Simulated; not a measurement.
Computed with an electronic-structure code on PBE0-D4/def2-TZVP structures; ΔE is electronic, products minus reactants. CCSD(T)/CBS is the MP2 limit (def2-TZVPP, def2-QZVPP) plus CCSD(T) − MP2 in def2-TZVPP, frozen cores. DFT in def2-TZVPP. B3LYP here is the variant with VWN-RPA as its local correlation; programs differ in this. For Se outer-core shells are correlated without core-valence functions, which leaves a few kJ/mol of doubt a bond. Scalar relativity is left out up to krypton. One conformer a species, not always the lowest.

Reaction (formal exchange of groups at the Se–C bond): `[SeH]C1CO1` + `OC(F)[SiH3]` → `OC(F)([SiH3])[SeH]` + `C1CO1`

```json
{"level": "LDA (SPW92)", "ΔE (kJ/mol)": "-6.8", "difference from CCSD(T)/CBS": "-4.9"}
{"level": "B3LYP-D4", "ΔE (kJ/mol)": "-0.4", "difference from CCSD(T)/CBS": "1.5"}
{"level": "r2SCAN0-D4", "ΔE (kJ/mol)": "-1.5", "difference from CCSD(T)/CBS": "0.4"}
{"level": "BHLYP-D4", "ΔE (kJ/mol)": "1.6", "difference from CCSD(T)/CBS": "3.5"}
{"level": "CAM-B3LYP-D4", "ΔE (kJ/mol)": "1.8", "difference from CCSD(T)/CBS": "3.7"}
{"level": "ωB97X-V", "ΔE (kJ/mol)": "1.1", "difference from CCSD(T)/CBS": "3.0"}
{"level": "PBE", "ΔE (kJ/mol)": "-0.8", "difference from CCSD(T)/CBS": "1.1"}
{"level": "PBE0", "ΔE (kJ/mol)": "1.6", "difference from CCSD(T)/CBS": "3.5"}
{"level": "r2SCANh", "ΔE (kJ/mol)": "-2.4", "difference from CCSD(T)/CBS": "-0.5"}
{"level": "LC-ωPBE", "ΔE (kJ/mol)": "3.6", "difference from CCSD(T)/CBS": "5.5"}
{"level": "RPA@PBE/def2-TZVPP", "ΔE (kJ/mol)": "2.1", "difference from CCSD(T)/CBS": "4.0"}
{"level": "CCSD(T)/def2-SVP", "ΔE (kJ/mol)": "1.8", "difference from CCSD(T)/CBS": "3.7"}
{"level": "CCSD/def2-TZVPP", "ΔE (kJ/mol)": "3.6", "difference from CCSD(T)/CBS": "5.5"}
{"level": "MP2/def2-QZVPP", "ΔE (kJ/mol)": "-1.4", "difference from CCSD(T)/CBS": "0.5"}
{"level": "SCS-MP2/def2-QZVPP", "ΔE (kJ/mol)": "1.6", "difference from CCSD(T)/CBS": "3.5"}
{"level": "CCSD/CBS(def2)", "ΔE (kJ/mol)": "0.6", "difference from CCSD(T)/CBS": "2.5"}
{"level": "CCSD(T)/CBS", "ΔE (kJ/mol)": "-1.9", "difference from CCSD(T)/CBS": "0"}
```

Problem. What do rigid-rotor, harmonic-oscillator terms from PBE0-D4/def2-TZVP frequencies (298.15 K, 1 bar) make of the CCSD(T)/CBS value? (Best estimate.)

Solution. The program gave: ΔZPE = -1.8 kJ/mol, ΔH = -3.2 kJ/mol, ΔS = -15 J/(mol·K), ΔG = +1.2 kJ/mol.

Largest T1 diagnostic among the species: 0.012.

Leaving LDA and LC-ωPBE aside and taking each functional with its dispersion term where it has one, the values, not all of them listed here, spread over 7.2 kJ/mol, from r2SCAN-D4 to B2PLYP. LDA lies −6.0 kJ/mol from PBE without D4. In def2-TZVPP, CCSD(T) changes the Hartree–Fock value by −11.8 kJ/mol (the triples alone add −2.5 kJ/mol) and MP2 changes it by −12.5 kJ/mol.

CCSD(T)/CBS has its own doubt, a few kJ/mol and more with outer-core shells, so smaller differences from it don't rank the levels.

Wall-clock times of runs on species here (7 to 10 atoms): PBE0-D4/def2-TZVPP single point (4 runs), 1.4 to 3.8 s each; CAM-B3LYP-D4/def2-TZVPP single point (4 runs), 1.8 to 3.9 s each; r2SCAN0-D4/def2-TZVPP single point (4 runs), 1.9 to 5.5 s each; B3LYP-D4/def2-TZVPP single point (4 runs), 1.9 to 6.5 s each; PBE0-D4/def2-TZVP relaxation (4 runs), 6.5 to 42 s each; PBE0-D4/def2-TZVP vibrational analysis (4 runs), 15 s to 2.7 min each. They ran on 2 to 4 threads of various AMD EPYC and Arm Neoverse processors (where recorded). Some hosts were shared, so the times are rough. The program was a development build.
